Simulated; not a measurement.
`CO[SiH](Cl)Cl` + H–F → `F[SiH](Cl)Cl` + CH₃OH at 400 K and 1 bar (ligand exchange at the Si–O bond).

Calculated with an electronic-structure code (gas phase, PBE0-D4/def2-TZVP geometries, no zero-point term in ΔE). CCSD(T)/CBS adds triple-zeta CCSD(T) − MP2 to the extrapolated MP2 energy (def2 sets, frozen cores). This one scheme is used for every species. Each species was taken in one conformer, which may not be the lowest.

```json
{"species": "`CO[SiH](Cl)Cl`", "CCSD(T)/CBS energy (Eh)": "-1324.41131", "H − E (kJ/mol)": "177.6", "S (J/(mol·K))": "392.5"}
{"species": "H–F", "CCSD(T)/CBS energy (Eh)": "-100.39570", "H − E (kJ/mol)": "36.5", "S (J/(mol·K))": "182.2"}
{"species": "`F[SiH](Cl)Cl`", "CCSD(T)/CBS energy (Eh)": "-1309.19911", "H − E (kJ/mol)": "63.5", "S (J/(mol·K))": "333.9"}
{"species": "CH₃OH", "CCSD(T)/CBS energy (Eh)": "-115.61712", "H − E (kJ/mol)": "151.2", "S (J/(mol·K))": "252.6"}
```

H − E and S are ideal-gas, rigid-rotor, harmonic terms from PBE0-D4/def2-TZVP, for one conformer and one mirror image of each species. 1 Eh = 2625.50 kJ/mol, R = 8.31446 J/(mol·K).

By hand: ΔE, ΔH, ΔS and ΔG.

ΔE = (-1309.19911) + (-115.61712) − (-1324.41131) − (-100.39570) = -0.00922 Eh = -24.2 kJ/mol. Δ(H − E) = 63.5 + 151.2 − 177.6 − 36.5 = 0.6, so ΔH = -23.6 kJ/mol. ΔS = 333.9 + 252.6 − 392.5 − 182.2 = 11.8 J/(mol·K). ΔG = -23.6 − 400 × (11.8)/1000 = -28.3 kJ/mol.

By hand: the equilibrium constant, and the temperature at which ΔG would vanish if ΔH and ΔS stayed fixed.

log₁₀ K = −ΔG/(RT ln 10) = 3.7. ΔH and −TΔS have one sign here, so there is no such temperature.

The number of gas molecules stays the same, so ΔS is small and ΔH decides. A doubt of 5 kJ/mol in ΔE shifts log₁₀ K by 0.7 here. Other conformers and mirror images would add mixing entropy, several J/(mol·K) or more a flexible species. These are equilibria of isolated gas molecules and say nothing of rates. Largest T1 diagnostic: 0.010 (customary marks: 0.02 for closed shells, 0.045 for open ones).

ΔS is within the doubt of such terms, so its sign, and with it that verdict, could turn.

Wall-clock times of runs on species here (2 to 9 atoms): PBE0-D4/def2-TZVP relaxation (4 runs), 0.76 to 27 s each; PBE0-D4/def2-TZVP vibrational analysis (4 runs), 1.2 s to 2.3 min each. They ran on 2 to 4 threads of Arm Neoverse V1 (where recorded). Some hosts were shared, so the times are rough. The program was a development build.
